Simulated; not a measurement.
The numbers below are computed, except where a source is named.
All-electron atom: He+ in 1s1.

Code: a radial shooting solver on a logarithmic mesh with Libxc functionals. Model: non-relativistic Kohn-Sham, PBE, spin-polarised, spherical densities, point nucleus; open shells are filled with parallel spins first.

Energy parts (Ry):
part                    energy
total                 -3.98754
kinetic                3.97573
electron-nucleus      -7.97433
Hartree                1.23798
exchange-correlation  -1.22691

Orbitals (lengths in bohr, moments of r in powers of bohr):
[
 {"orbital": "1s up", "occ.": "1", "eigenvalue (Ry)": "-3.08978", "<r^2>": "0.7794"}
]

The highest occupied level is 1s up at -42.039 eV. Spin moment in Bohr magnetons: 1.

The run behind this took 0.05 s of wall time on one thread (processor not recorded).
